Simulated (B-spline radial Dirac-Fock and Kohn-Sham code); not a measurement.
**X-ray form factors of americium in several charge states**

Calculated with an atomic code on a B-spline grid, using configuration-average Dirac-Fock orbitals.

Configurations: Am⁵⁵⁺ [Kr] 4d4; Am⁵⁷⁺ [Kr] 4d2; Am⁶¹⁺ [Ar] 3d10 4s2 4p4; Am⁶³⁺ [Ar] 3d10 4s2 4p2; Am⁶⁴⁺ [Ar] 3d10 4s2 4p1; Am⁶⁵⁺ [Ar] 3d10 4s2. The first column is f₀ of Am⁵⁵⁺, the others are differences from it.

| s (Å⁻¹) | Am⁵⁵⁺ | Δ Am⁵⁷⁺ | Δ Am⁶¹⁺ | Δ Am⁶³⁺ | Δ Am⁶⁴⁺ | Δ Am⁶⁵⁺ |
| --- | --- | --- | --- | --- | --- | --- |
| 0 | 40.000 | -2.000 | -6.000 | -8.000 | -9.000 | -10.000 |
| 0.05 | 39.971 | -1.996 | -5.989 | -7.985 | -8.983 | -9.981 |
| 0.1 | 39.884 | -1.984 | -5.954 | -7.940 | -8.933 | -9.926 |
| 0.15 | 39.740 | -1.964 | -5.897 | -7.865 | -8.850 | -9.834 |
| 0.2 | 39.541 | -1.937 | -5.818 | -7.762 | -8.734 | -9.707 |
| 0.25 | 39.286 | -1.903 | -5.718 | -7.631 | -8.588 | -9.545 |
| 0.3 | 38.979 | -1.861 | -5.598 | -7.473 | -8.411 | -9.351 |
| 0.35 | 38.621 | -1.813 | -5.459 | -7.290 | -8.207 | -9.125 |
| 0.4 | 38.215 | -1.759 | -5.301 | -7.083 | -7.976 | -8.871 |
| 0.45 | 37.764 | -1.699 | -5.128 | -6.855 | -7.721 | -8.590 |
| 0.5 | 37.271 | -1.634 | -4.940 | -6.607 | -7.444 | -8.284 |
| 0.6 | 36.171 | -1.492 | -4.526 | -6.062 | -6.835 | -7.611 |
| 0.7 | 34.945 | -1.338 | -4.074 | -5.466 | -6.169 | -6.875 |
| 0.8 | 33.623 | -1.176 | -3.599 | -4.839 | -5.466 | -6.098 |
| 0.9 | 32.234 | -1.013 | -3.117 | -4.200 | -4.750 | -5.305 |
| 1 | 30.808 | -0.852 | -2.640 | -3.568 | -4.040 | -4.518 |
| 1.1 | 29.373 | -0.699 | -2.181 | -2.957 | -3.354 | -3.758 |
| 1.2 | 27.954 | -0.556 | -1.752 | -2.384 | -2.709 | -3.040 |
| 1.4 | 25.239 | -0.313 | -1.010 | -1.388 | -1.586 | -1.790 |
| 1.6 | 22.786 | -0.134 | -0.455 | -0.637 | -0.735 | -0.838 |
